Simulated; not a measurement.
Reactions of C₃H₆BFSi (`CB1C=C(F)[SiH2]1`).

Computed with an electronic-structure code on PBE0-D4/def2-TZVP structures; ΔE is electronic, products minus reactants. CCSD(T)/CBS is the MP2 limit (def2-TZVPP, def2-QZVPP) plus CCSD(T) − MP2 in def2-TZVPP, frozen cores. This one scheme is used for every species, atoms too. DFT in def2-TZVPP. Open shells (•) are unrestricted, without spin–orbit coupling. Spin–orbit coupling would lower the free atoms: a little for B, C, F, Si. For As outer-core shells are correlated without core-valence functions, so the limit isn't a true one: a few kJ/mol of doubt a bond, and 10 to 20 or more in all where bonds break to atoms. Scalar relativity is left out up to krypton. Each species was taken in one conformer, which may not be the lowest.

| reaction | B2PLYP (eV) | ωB97M-V (eV) |
| --- | --- | --- |
| `CB1C=C(F)[SiH2]1` + `N=C(F)F` → `CN=C(F)F` + `FC1=CB[SiH2]1` | 0.77 | 0.81 |
| `CB1C=C(F)[SiH2]1` → `C=CC1[SiH2]B1F` | -0.33 | -0.25 |
| `CB1C=C(F)[SiH2]1` + `[SiH3]C[AsH2]` → `C[SiH2]C[AsH2]` + `FC1=CB[SiH2]1` | 0.12 | 0.10 |
| `CB1C=C(F)[SiH2]1` → `FC1=CB[SiH2]1` + `[CH2]` (triplet) | 4.94 | 5.07 |
| `CB1C=C(F)[SiH2]1` + H₂ → `FC1=CB[SiH2]1` + CH₄ | -0.24 | -0.19 |
| `CB1C=C(F)[SiH2]1` → `C=C1[SiH2]CB1F` | -2.00 | -1.97 |
| `CB1C=C(F)[SiH2]1` → B• + 3 C• + F• + 6 H• + Si• | 48.57 | 49.25 |

(1) Give the CCSD(T)/CBS values in the same order. (Best estimate.)

Largest T1 diagnostic: 0.014, for `FC1=CB[SiH2]1`.

## Answers

(1) The program gave: 0.79, -0.33, 0.09, 5.03, -0.19, -2.01, 48.85 eV.

Wall times of runs on species here (2 to 13 atoms): PBE0-D4/def2-TZVPP single point (11 runs), 0.05 to 5.5 s each on 2 to 4 threads; B97M-V/def2-TZVPP single point (7 runs), 0.15 to 16 s each on 2 threads; MP2/def2-QZVPP single point (8 runs), 11 to 45 s each on 2 to 4 threads; CCSD(T)/def2-TZVPP single point (11 runs), 0.1 s to 4.5 min each on 2 to 4 threads. They ran on various AMD EPYC and Arm Neoverse processors (where recorded). Some hosts were shared, and the program was a development build.
